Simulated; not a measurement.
Reaction (stannylene formation by 1,1-elimination): `C[CH2][SnH]([CH2]C)[CH2]C` → ethane + `C[CH2][Sn][CH2]C`

Computed with an electronic-structure code on PBE0-D4/def2-TZVP structures; ΔE is electronic, products minus reactants. CCSD(T)/CBS adds triple-zeta CCSD(T) − MP2 to the extrapolated MP2 energy (def2 sets, frozen cores). This one scheme is used for every species. Functionals use def2-TZVPP. HSE06 is defined as in plane-wave codes. Elements past krypton have def2 core potentials. For Sn outer-core shells are correlated without core-valence functions, which leaves a few kJ/mol of doubt a bond. Each species was taken in one conformer, which may not be the lowest.

| level | ΔE (kJ/mol) | difference from CCSD(T)/CBS |
| --- | --- | --- |
| PBE-D4 | 38.2 | -19.5 |
| r2SCAN-D4 | 47.9 | -9.8 |
| B97M-V | 50.1 | -7.6 |
| r2SCAN0-D4 | 52.2 | -5.5 |
| ωB97X-V | 57.6 | -0.1 |
| B2PLYP | 28.7 | -29.0 |
| r2SCANh | 45.3 | -12.4 |
| HSE06 | 39.3 | -18.4 |
| CCSD/def2-SVP | 35.8 | -21.9 |
| CCSD(T)/def2-TZVPP | 54.8 | -2.9 |
| CCSD(T)/CBS | 57.7 | 0 |

Largest T1 diagnostic among the species: 0.012.

From BLYP to BHLYP (50 % exact exchange), in def2-TZVPP and without D4, ΔE moves by +28.5 kJ/mol. The D4 term adds +15.0 kJ/mol with B3LYP and +9.4 kJ/mol with PBE0; it sums over pairs of atoms, weighted by their polarisabilities, and B3LYP, whose exchange is more repulsive, gets the larger term. In def2-TZVPP, CCSD(T) changes the Hartree–Fock value by +34.7 kJ/mol (the triples alone add +5.4 kJ/mol) and MP2 changes it by +37.0 kJ/mol.

CCSD(T)/CBS has its own doubt, a few kJ/mol and more with outer-core shells, so smaller differences from it don't rank the levels.

B3LYP here is the variant with VWN-RPA as its local correlation; programs differ in this.

Wall-clock times of runs on species here (8 to 23 atoms): PBE0-D4/def2-TZVPP single point (3 runs), 0.65 to 4.3 s each on 2 to 4 threads, plus one NVIDIA H100 GPU for 2 of the runs; PBE0-D4/def2-TZVP vibrational analysis, 20 s on 2 threads. The processor was AMD EPYC 7R13 (where recorded). Some hosts and some GPUs were shared, so the times are rough. The program was a development build.
